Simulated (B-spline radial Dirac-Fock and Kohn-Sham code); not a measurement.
Two-hole binding energies of Pa

System: neutral protactinium, [Rn] 5f2 6d2 7s1 (an excited configuration).

These are calculated numbers from a radial B-spline solver; the model is Dirac-Fock (average of configuration) total-energy differences with a finite nucleus, the Breit interaction including its frequency dependence, and self-energy and vacuum-polarisation corrections. U is the two-hole binding energy less the two single-hole energies, the effective repulsion of the holes after relaxation. Each two-hole energy is an average over J within one jj subconfiguration.

```
          holes  E(a) (eV)  E(b) (eV)  E(ab) (eV)  U (eV)
           1s⁻²   112597.1   112597.1    227174.4  1980.3
   1s⁻¹ 2p1/2⁻¹   112597.1    20316.6    133519.7   606.0
           2s⁻²    21117.6    21117.6     42545.7   310.5
   2s⁻¹ 2p3/2⁻¹    21117.6    16733.9     38116.9   265.3
   2s⁻¹ 3p3/2⁻¹    21117.6     4184.1     25417.6   115.9
   2s⁻¹ 3d3/2⁻¹    21117.6     3613.8     24863.9   132.5
2p1/2⁻¹ 3d3/2⁻¹    20316.6     3613.8     24062.1   131.7
        3p1/2⁻²     5014.5     5014.5     10129.4   100.4
        3d3/2⁻²     3613.8     3613.8      7326.2    98.5
        4d3/2⁻²      755.2      755.2      1545.2    34.8
4d3/2⁻¹ 4d5/2⁻¹      755.2      715.2           ?       ?
        4d5/2⁻²      715.2      715.2      1464.5    34.2
4f5/2⁻¹ 4f7/2⁻¹      371.1      361.2       768.5    36.2
        4f7/2⁻²      361.2      361.2       757.5    35.2
```

**Question.** Give the missing two-hole energy and U.

**Answer.** E(ab) = 1505.4 eV and U = 35.0 eV.
